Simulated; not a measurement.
A set of 12 reactions (substitution), with CCSD(T)/CBS values in kJ/mol:

```csv
reaction,ΔE
`F[SiH2]C[SiH2]F` + H₂S → `F[SiH2]CS` + `F[SiH3]`,72.0
`C=NCS[SiH3]` + `O[SiH3]` → `C=NCO[SiH3]` + `[SiH3]S`,22.3
`OC#CC[SiH3]` + `C=CS` → `C=CSC#CO` + `C[SiH3]`,2.0
`CCC(C)=O` + `C=COCO` → `C=COCOC` + `CC(C)=O`,40.8
`CCOC(=O)C(C)CC` + `C#CO` → `C#COCC` + `CCOC(=O)CC`,30.9
`[CH3][Ge][NH2]` + `CC(C)S` → `CSC(C)C` + `[NH2][GeH]`,43.1
`NCOCO` + H₂Se → `NC[SeH]` + `OCO`,-20.5
`N=C([SiH3])CI` + CH₃OH → `COCI` + `N=C[SiH3]`,47.3
`B[SiH2]CF` + NH₃ → `B[SiH2]CN` + H–F,-21.0
`CCCCCCCCCCC` + `CCCCCS` → `CCCCCSCCCCC` + `CCCCCC`,2.5
`CCCC` + HI → `CCCI` + CH₄,-14.8
`O[SiH2]C(F)F` + `OC(F)CF` → `FCC(F)OC(F)F` + `O[SiH3]`,5.5
```

Isolated molecules relaxed with PBE0-D4/def2-TZVP; ΔE leaves out vibrations. CBS: MP2 limit from def2 TZ/QZ plus the TZ coupled-cluster correction, frozen cores. This one scheme is used for every species. DFT in def2-TZVPP. B3LYP here is the variant with VWN-RPA as its local correlation; programs differ in this. Elements past krypton have def2 core potentials. For Ge, I, Se outer-core shells are correlated without core-valence functions, which leaves a few kJ/mol of doubt a bond. Scalar relativity is left out up to krypton. One conformer a species, not always the lowest.

Problem. Give the mean, mean absolute and largest difference (level minus CCSD(T)/CBS, kJ/mol) for: r2SCAN-D4, PBE0-D4, ωB97X-V, ωB97M-V, B2PLYP, PBE, r2SCAN, B3LYP, MP2/def2-TZVPP, SCS-MP2/def2-TZVPP, CCSD/def2-TZVPP, HF/def2-QZVPP, MP2/def2-QZVPP, SCS-MP2/def2-QZVPP. (An estimate is asked.)

Solution. The calculation gave: 
```csv
level,mean,mean absolute,largest
r2SCAN-D4,-2.2,5.9,-11.8
PBE0-D4,-1.2,3.3,6.3
ωB97X-V,-1.1,5.7,10.4
ωB97M-V,0.0,3.8,8.6
B2PLYP,-2.0,5.4,-11.1
PBE,-2.8,6.4,-15.7
r2SCAN,-2.2,5.9,-13.1
B3LYP,-2.8,8.9,-19.0
MP2/def2-TZVPP,-0.1,3.5,-5.8
SCS-MP2/def2-TZVPP,-0.9,1.8,-7.0
CCSD/def2-TZVPP,0.5,4.3,9.9
HF/def2-QZVPP,-2.2,13.7,-22.2
MP2/def2-QZVPP,0.0,4.1,7.8
SCS-MP2/def2-QZVPP,-0.7,1.5,-3.2
```

The largest T1 diagnostic in the set is 0.015, for `[NH2][GeH]` (customary mark 0.02).

CCSD(T)/CBS is a level of theory with its own doubt, and the functionals carry their triple-zeta basis error, so these figures describe this set and don't rank the functionals.

Wall times of runs on species here (2 to 35 atoms): PBE0-D4/def2-TZVPP single point (47 runs), 0.15 to 22 s each on 2 to 11 threads, plus one NVIDIA H100 GPU for 8 of the runs; wB97X-V/def2-TZVPP single point (47 runs), 0.4 to 25 s each on 2 to 11 threads, plus one NVIDIA H100 GPU for 8 of the runs; PBE0-D4/def2-TZVP relaxation (47 runs), 0.6 s to 1.7 min each on 2 to 11 threads, plus one NVIDIA H100 GPU for 8 of the runs; PBE0-D4/def2-TZVP vibrational analysis (30 runs), 1.2 s to 4.4 min each on 2 to 4 threads. They ran on various AMD EPYC, Arm Neoverse and Intel Xeon processors (where recorded). Some hosts and some GPUs were shared, so the times are rough. The program was a development build.
